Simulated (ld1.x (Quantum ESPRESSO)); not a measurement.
PBE TM dataset for Am, scalar-relativistic all-electron reference.

ld1.x (Quantum ESPRESSO) 7.5 was run on this input:

```
&input
   title='Am', zed=95., rel=1, dft='PBE', iswitch=3,
   config='[Rn] 5f7 6d0 7s1.75 7p0.25',
   nld=4, rlderiv=4.35, eminld=-6.0, emaxld=5.0, deld=0.02
 /
 &inputp
   pseudotype=2, tm=.true., lloc=0,
   nlcc=.false.,
   file_pseudopw='Am.UPF', file_wfcaegen='ae.wfc', file_wfcncgen='nc.wfc', file_beta='beta', file_chi='chi'
 /
4
6P  2  1   6.00   0.00  2.00  2.00  0.0
6D  3  2   0.00   0.00  4.00  4.00  0.0
5F  4  3   7.00   0.00  1.40  1.40  0.0
6S  1  0   2.00   0.00  1.30  1.30  0.0
 &test
   configts(1)='5f7 6s2 6p6 6d0 7s1.75 7p0.25'
 /
```

Command:

```bash
ld1.x < Am.in > Am.out
```

Resulting log (shortened: banner, matrices, multipoles, cross overlaps and the repeated all-electron block are left out):

```
Program LD1 v.7.5
     --------------------------- All-electron run ----------------------------

     Am
     scalar relativistic calculation

     atomic number is 95.00
     dft =PBE   lsd =0 sic =0 latt =0  beta=0.20 tr2=1.0E-14
     Exchange-correlation= PBE
                           (   1   4   3   4   0   0   0)
     mesh =1293 r(mesh) =  99.09937 a.u. xmin = -7.00 dx = 0.01250
     1 Ry =  13.60569312 eV, c = 137.03599908

     n l     nl                  e(Ry)          e(Ha)          e(eV)
     1 0     1S 1( 2.00)     -9235.9693     -4617.9846   -125661.7638
     2 0     2S 1( 2.00)     -1748.2734      -874.1367    -23786.4710
     2 1     2P 1( 6.00)     -1433.8480      -716.9240    -19508.4954
     3 0     3S 1( 2.00)      -445.9136      -222.9568     -6066.9635
     3 1     3P 1( 6.00)      -359.3817      -179.6909     -4889.6376
     4 0     4S 1( 2.00)      -115.7140       -57.8570     -1574.3689
     4 1     4P 1( 6.00)       -87.5107       -43.7553     -1190.6434
     3 2     3D 1(10.00)      -288.4203      -144.2101     -3924.1577
     5 0     5S 1( 2.00)       -25.9880       -12.9940      -353.5843
     5 1     5P 1( 6.00)       -17.1381        -8.5691      -233.1758
     4 2     4D 1(10.00)       -60.5404       -30.2702      -823.6945
     6 0     6S 1( 2.00)        -3.7672        -1.8836       -51.2554
     5 2     5D 1(10.00)        -8.2007        -4.1003      -111.5758
     4 3     4F 1(14.00)       -32.4198       -16.2099      -441.0944
     6 1     6P 1( 6.00)        -1.7118        -0.8559       -23.2900
     5 3     5F 1( 7.00)        -0.2167        -0.1084        -2.9486
     6 2     6D 1( 0.00)        -0.1093        -0.0546        -1.4869
     7 0     7S 1( 1.75)        -0.3047        -0.1524        -4.1460
     7 1     7P 1( 0.25)        -0.0842        -0.0421        -1.1454

     final scf error:  1.5E-15 reached in  27 iterations

     Etot =  -60780.796514 Ry,  -30390.398257 Ha, -826964.865140 eV

     Ekin =   72643.802030 Ry,   36321.901015 Ha,  988369.277702 eV
     Encl = -154937.648823 Ry,  -77468.824412 Ha,-2108034.103089 eV
     Eh   =   22514.021925 Ry,   11257.010963 Ha,  306318.873281 eV
     Exc  =   -1000.971646 Ry,    -500.485823 Ha,  -13618.913034 eV

     normalization and overlap integrals

     s(1S/1S) =  1.000000  <r> =   0.0130  <r2> =    0.0002  r(max) =   0.0076
     s(2S/2S) =  1.000000  <r> =   0.0545  <r2> =    0.0035  r(max) =   0.0460
     s(2P/2P) =  1.000000  <r> =   0.0513  <r2> =    0.0032  r(max) =   0.0396
     s(3S/3S) =  1.000000  <r> =   0.1408  <r2> =    0.0227  r(max) =   0.1298
     s(3P/3P) =  1.000000  <r> =   0.1459  <r2> =    0.0247  r(max) =   0.1331
     s(4S/4S) =  1.000000  <r> =   0.3038  <r2> =    0.1041  r(max) =   0.2890
     s(4P/4P) =  1.000000  <r> =   0.3288  <r2> =    0.1227  r(max) =   0.3115
     s(3D/3D) =  1.000000  <r> =   0.1329  <r2> =    0.0206  r(max) =   0.1090
     s(5S/5S) =  1.000000  <r> =   0.6257  <r2> =    0.4375  r(max) =   0.5967
     s(5P/5P) =  1.000000  <r> =   0.7066  <r2> =    0.5602  r(max) =   0.6677
     s(4D/4D) =  1.000000  <r> =   0.3405  <r2> =    0.1333  r(max) =   0.3154
     s(6S/6S) =  1.000000  <r> =   1.3852  <r2> =    2.1455  r(max) =   1.2632
     s(5D/5D) =  1.000000  <r> =   0.8242  <r2> =    0.7716  r(max) =   0.7472
     s(4F/4F) =  1.000000  <r> =   0.3338  <r2> =    0.1300  r(max) =   0.2715
     s(6P/6P) =  1.000000  <r> =   1.7443  <r2> =    3.4364  r(max) =   1.5237
     s(5F/5F) =  1.000000  <r> =   1.3623  <r2> =    2.3970  r(max) =   0.9595
     s(6D/6D) =  1.000000  <r> =   3.6504  <r2> =   16.6845  r(max) =   2.4197
     s(7S/7S) =  1.000000  <r> =   4.0479  <r2> =   18.6266  r(max) =   3.3910
     s(7P/7P) =  1.000000  <r> =   6.3847  <r2> =   47.2211  r(max) =   5.1224

     ------------------------ End of All-electron run ------------------------

     --------------------- Generating NC pseudopotential ---------------------

      Generating local pot.: lloc=0, matching radius rcloc =   1.3000

      Wfc   6P  rcut= 2.006  Using Troullier-Martins method

      Wfc   6D  rcut= 4.040  Using Troullier-Martins method

      Wfc   5F  rcut= 1.414  Using Troullier-Martins method

     ------------------- End of pseudopotential generation -------------------

     Computing logarithmic derivative in   4.32708
     Computing logarithmic derivative in   4.32708
     Computing the partial wave expansion
       no projector for channel:   0
     R is outside the sphere for l=    1 j= 0.00
     R is outside the sphere for l=    2 j= 0.00
     R is outside the sphere for l=    3 j= 0.00

     ---------------------- Testing the pseudopotential ----------------------

     Am
     scalar relativistic calculation

     atomic number is 95.00   valence charge is 17.00
     dft =PBE   lsd =0 sic =0 latt =0  beta=0.20 tr2=1.0E-14
     mesh =1293 r(mesh) =  99.09937 xmin = -7.00 dx = 0.01250

     n l     nl             e AE (Ry)        e PS (Ry)    De AE-PS (Ry)
     4 3     5F   1( 7.00)       -0.21672       -0.21669       -0.00002
     1 0     6S   1( 2.00)       -3.76720       -3.76725        0.00005
     2 1     6P   1( 6.00)       -1.71179       -1.71179        0.00001
     3 2     6D   1( 0.00)       -0.10929       -0.10929        0.00000
     2 0     7S   1( 1.75)       -0.30472       -0.30935        0.00463
     3 1     7P   1( 0.25)       -0.08418       -0.08492        0.00074

     eps = 9.2E-15  iter = 15

     Etot =  -60780.796514 Ry,  -30390.398257 Ha, -826964.865140 eV
     Etotps =  -165.010956 Ry,     -82.505478 Ha,   -2245.088434 eV

     Ekin =     108.048890 Ry,      54.024445 Ha,    1470.080043 eV
     Encl =    -343.557275 Ry,    -171.778637 Ha,   -4674.334853 eV
     Ehrt =     150.550391 Ry,      75.275196 Ha,    2048.342422 eV
     Ecxc =     -18.013351 Ry,      -9.006676 Ha,    -245.084131 eV
     Epseu=     -62.039611 Ry,     -31.019806 Ha,    -844.091915 eV

     ---------------------- End of pseudopotential test ----------------------
```

Generation and configuration tests took about 3.9 s on one core of a shared server CPU.

Transferability test of the new file with ld1.x, input:

```
&input
   title='Am', zed=95., rel=1, dft='PBE', iswitch=2,
   config='[Rn] 5f7 6d0 7s1.75 7p0.25'
 /
 &test
   file_pseudo='Am.UPF', nconf=8,
   configts(1)='5f7 6s2 6p6 6d0 7s1.75 7p0.25',
   configts(2)='5f7 6s2 6p6 6d0 7s2 7p0',
   configts(3)='5f7 6s2 6p6 6d0 7s1 7p0',
   configts(4)='5f7 6s2 6p6 6d0 7s0 7p0',
   configts(5)='5f6 6s2 6p6 6d1 7s1 7p0',
   configts(6)='5f6 6s2 6p6 6d0 7s0 7p0',
   configts(7)='5f7 6s2 6p6 6d1 7s0 7p0',
   configts(8)='5f6 6s2 6p6 6d0 7s2 7p0'
 /
```

```bash
ld1.x < Am.test.in > Am.test.out
```

Pseudopotential blocks of its output, shortened (energy terms left out):

```
     ---------------------- Testing the pseudopotential ----------------------

     n l     nl             e AE (Ry)        e PS (Ry)    De AE-PS (Ry)
     4 3     5F   1( 7.00)       -0.21672       -0.21669       -0.00002
     1 0     6S   1( 2.00)       -3.76720       -3.76725        0.00005
     2 1     6P   1( 6.00)       -1.71179       -1.71179        0.00001
     3 2     6D   1( 0.00)       -0.10929       -0.10929        0.00000
     2 0     7S   1( 1.75)       -0.30472       -0.30935        0.00463
     3 1     7P   1( 0.25)       -0.08418       -0.08492        0.00074

     eps = 9.2E-15  iter = 16

     Etot =  -60780.796514 Ry,  -30390.398257 Ha, -826964.865146 eV
     Etotps =  -165.010957 Ry,     -82.505478 Ha,   -2245.088438 eV

     ---------------------- End of pseudopotential test ----------------------

          ---------------------- Testing the pseudopotential ----------------------

     n l     nl             e AE (Ry)        e PS (Ry)    De AE-PS (Ry)
     4 3     5F   1( 7.00)       -0.18590       -0.18548       -0.00041
     1 0     6S   1( 2.00)       -3.73551       -3.73515       -0.00035
     2 1     6P   1( 6.00)       -1.68010       -1.67974       -0.00035
     3 2     6D   1( 0.00)       -0.08637       -0.08618       -0.00019
     2 0     7S   1( 2.00)       -0.28493       -0.28925        0.00432
     3 1     7P   1( 0.00)       -0.06885       -0.06939        0.00054

     eps = 6.2E-15  iter = 15

     Etot =  -60780.850970 Ry,  -30390.425485 Ha, -826965.606051 eV
     Etotps =  -165.066428 Ry,     -82.533214 Ha,   -2245.843169 eV
     dEtot_ae =      -0.054456 Ry
     dEtot_ps =      -0.055472 Ry,   Delta E=       0.001016 Ry

     ---------------------- End of pseudopotential test ----------------------

          ---------------------- Testing the pseudopotential ----------------------

     n l     nl             e AE (Ry)        e PS (Ry)    De AE-PS (Ry)
     4 3     5F   1( 7.00)       -0.64718       -0.65021        0.00303
     1 0     6S   1( 2.00)       -4.20125       -4.20451        0.00325
     2 1     6P   1( 6.00)       -2.14589       -2.14895        0.00306
     3 2     6D   1( 0.00)       -0.49450       -0.49653        0.00204
     2 0     7S   1( 1.00)       -0.66396       -0.67158        0.00763  !
     3 1     7P   1( 0.00)       -0.37358       -0.37628        0.00269

     eps = 8.3E-16  iter = 21

     Etot =  -60780.381205 Ry,  -30390.190602 Ha, -826959.214574 eV
     Etotps =  -164.590333 Ry,     -82.295167 Ha,   -2239.365564 eV
     dEtot_ae =       0.415309 Ry
     dEtot_ps =       0.420623 Ry,   Delta E=      -0.005314 Ry

     ---------------------- End of pseudopotential test ----------------------

          ---------------------- Testing the pseudopotential ----------------------

     n l     nl             e AE (Ry)        e PS (Ry)    De AE-PS (Ry)
     4 3     5F   1( 7.00)       -1.17995       -1.18742        0.00746  !
     1 0     6S   1( 2.00)       -4.74014       -4.74785        0.00771  !
     2 1     6P   1( 6.00)       -2.68087       -2.68791        0.00704  !
     3 2     6D   1( 0.00)       -0.96748       -0.97195        0.00447
     2 0     7S   1( 0.00)       -1.08760       -1.09939        0.01180  !
     3 1     7P   1( 0.00)       -0.71826       -0.72424        0.00598  !

     eps = 7.0E-15  iter = 14

     Etot =  -60779.508336 Ry,  -30389.754168 Ha, -826947.338584 eV
     Etotps =  -163.707230 Ry,     -81.853615 Ha,   -2227.350340 eV
     dEtot_ae =       1.288179 Ry
     dEtot_ps =       1.303726 Ry,   Delta E=      -0.015548 Ry

     ---------------------- End of pseudopotential test ----------------------

          ---------------------- Testing the pseudopotential ----------------------

     n l     nl             e AE (Ry)        e PS (Ry)    De AE-PS (Ry)
     4 3     5F   1( 6.00)       -0.90594       -0.91636        0.01042  !
     1 0     6S   1( 2.00)       -4.43840       -4.44460        0.00620  !
     2 1     6P   1( 6.00)       -2.32873       -2.33276        0.00403
     3 2     6D   1( 1.00)       -0.57826       -0.57720       -0.00106
     2 0     7S   1( 1.00)       -0.71593       -0.72619        0.01026  !
     3 1     7P   1( 0.00)       -0.40032       -0.40415        0.00383

     eps = 5.6E-15  iter = 22

     Etot =  -60780.139421 Ry,  -30390.069710 Ha, -826955.924928 eV
     Etotps =  -164.346289 Ry,     -82.173144 Ha,   -2236.045170 eV
     dEtot_ae =       0.657094 Ry
     dEtot_ps =       0.664668 Ry,   Delta E=      -0.007574 Ry

     ---------------------- End of pseudopotential test ----------------------

          ---------------------- Testing the pseudopotential ----------------------

     n l     nl             e AE (Ry)        e PS (Ry)    De AE-PS (Ry)
     4 3     5F   1( 6.00)       -2.17195       -2.18272        0.01077  !
     1 0     6S   1( 2.00)       -5.71459       -5.72277        0.00819  !
     2 1     6P   1( 6.00)       -3.58015       -3.58697        0.00681  !
     3 2     6D   1( 0.00)       -1.68702       -1.68534       -0.00167
     2 0     7S   1( 0.00)       -1.68570       -1.70378        0.01809  !
     3 1     7P   1( 0.00)       -1.21042       -1.22148        0.01106  !

     eps = 8.7E-15  iter = 17

     Etot =  -60777.840508 Ry,  -30388.920254 Ha, -826924.646635 eV
     Etotps =  -162.033452 Ry,     -81.016726 Ha,   -2204.577420 eV
     dEtot_ae =       2.956006 Ry
     dEtot_ps =       2.977505 Ry,   Delta E=      -0.021499 Ry

     ---------------------- End of pseudopotential test ----------------------

          ---------------------- Testing the pseudopotential ----------------------

     n l     nl             e AE (Ry)        e PS (Ry)    De AE-PS (Ry)
     4 3     5F   1( 7.00)       -0.57242       -0.58158        0.00916  !
     1 0     6S   1( 2.00)       -4.12125       -4.12910        0.00785  !
     2 1     6P   1( 6.00)       -2.07154       -2.07783        0.00629  !
     3 2     6D   1( 1.00)       -0.44658       -0.45033        0.00375
     2 0     7S   1( 0.00)       -0.62705       -0.63586        0.00881  !
     3 1     7P   1( 0.00)       -0.35115       -0.35459        0.00344

     eps = 7.1E-15  iter = 19

     Etot =  -60780.206273 Ry,  -30390.103137 Ha, -826956.834507 eV
     Etotps =  -164.409917 Ry,     -82.204958 Ha,   -2236.910876 eV
     dEtot_ae =       0.590241 Ry
     dEtot_ps =       0.601040 Ry,   Delta E=      -0.010799 Ry

     ---------------------- End of pseudopotential test ----------------------

          ---------------------- Testing the pseudopotential ----------------------

     n l     nl             e AE (Ry)        e PS (Ry)    De AE-PS (Ry)
     4 3     5F   1( 6.00)       -1.00557       -1.00480       -0.00078
     1 0     6S   1( 2.00)       -4.54213       -4.53936       -0.00276
     2 1     6P   1( 6.00)       -2.42319       -2.42052       -0.00267
     3 2     6D   1( 0.00)       -0.64141       -0.63627       -0.00514  !
     2 0     7S   1( 2.00)       -0.76226       -0.77019        0.00793  !
     3 1     7P   1( 0.00)       -0.42886       -0.43137        0.00251

     eps = 8.0E-16  iter = 21

     Etot =  -60780.268630 Ry,  -30390.134315 Ha, -826957.682913 eV
     Etotps =  -164.487878 Ry,     -82.243939 Ha,   -2237.971595 eV
     dEtot_ae =       0.527884 Ry
     dEtot_ps =       0.523078 Ry,   Delta E=       0.004806 Ry

     ---------------------- End of pseudopotential test ----------------------
```
